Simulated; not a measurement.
Initial-state core-level shifts of neutral neptunium when its valence configuration changes from [Rn] 5f4 6d1 7s2. Calculated with a radial shooting solver on a logarithmic mesh with Libxc functionals: scalar-relativistic Kohn-Sham, BLYP, spin-unpolarised, spherical densities, point nucleus. Shifts are changes of the shell-averaged eigenvalues in eV (positive: less bound).

| valence | 3s | 3p | 4s | 5p |
|---|---|---|---|---|
| 5f4 6d3 | +1.240 | +1.240 | +1.238 | +1.263 |
| 5f3 6d1 7s2 7p1 | -7.671 | -7.669 | -7.602 | -7.366 |
| 5f5 7s2 | +4.250 | +4.250 | +4.217 | +4.091 |
| 5f3 6d1.5 7s1.5 7p1 | -7.027 | -7.026 | -6.963 | -6.729 |
| 5f4 6d2 7s1 | +0.730 | +0.730 | +0.728 | +0.740 |
| 5f4.5 6d1 7s1.5 | +2.559 | +2.558 | +2.538 | +2.470 |
| 5f3 6d0.5 7s1.5 7p2 | -9.726 | -9.724 | -9.653 | -9.407 |
| 5f5 6d1 7s1 | +4.612 | +4.612 | +4.580 | +4.472 |
| 5f1 6d2.5 7s1.5 7p2 | -21.609 | -21.602 | -21.298 | -20.208 |

Cost: 10 timed runs behind this took 0.16 to 0.37 s of wall time each (median 0.17 s), on one thread (processor not recorded).
